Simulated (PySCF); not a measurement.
**Computed properties of In(H)2(OEt) (C2H7InO), SMILES CC[O][InH2]**

In(H)2(OEt) (C2H7InO), SMILES [O](CC)[InH2]. The structure is a stationary point at B3LYP-D3(BJ)/def2-SVP. The structure was generated by enumeration; whether it is a known compound was not checked. The def2 effective core potentials stand for the cores of In; spin–orbit coupling is left out. Other conformers were not sampled. All values are computed for the isolated molecule unless a solvent is named; none is compared with measurement here.

**Structure.** The optimised structure has Cs symmetry. All 27 harmonic modes at B3LYP-D3(BJ)/def2-SVP (PySCF) are real, so it is a minimum. With heavy atoms numbered as in [InH2:1][O:4][CH2:5][CH3:6], the shortest bond between them is O4–C5 at 1.399 Å and the longest In1–O4 at 2.015 Å.

**Vibrations.** The strongest infrared lines (harmonic, unscaled, degenerate partners summed) lie at 1176 cm⁻¹ (210 km/mol, C 48 %, O 37 %, H 14 %), 1821 cm⁻¹ (182 km/mol, H 99 %), 571 cm⁻¹ (124 km/mol, H 94 %). The softest mode is at 38 cm⁻¹ and the zero-point energy is 50.7 kcal/mol.

**Electronic structure.** ωB97X/def2-TZVP (PySCF) places the frontier levels at -9.59 and 0.19 eV, a gap of 9.78 eV, and gives a dipole moment of 1.63 D and a mean polarisability of 65.5 bohr³. PBE/def2-TZVP (PySCF) at the same geometry gives -5.80 and -2.19 eV, so its gap is 6.17 eV narrower. An orbital gap is neither the optical nor the fundamental gap.

**Excitations.** TDA-ωB97X/def2-SVPD (PySCF) has S1 at 5.05 eV (246 nm, f = 0.001, dark); the most intense of the 10 singlets computed lies at 6.71 eV (f = 0.18). T1 (TDA) is at 4.81 eV, 0.24 eV under S1. TDA-PBE/def2-SVPD (PySCF) puts S1 at 3.89 eV. No vertical singlet excitation falls in the visible range (under 3.1 eV).
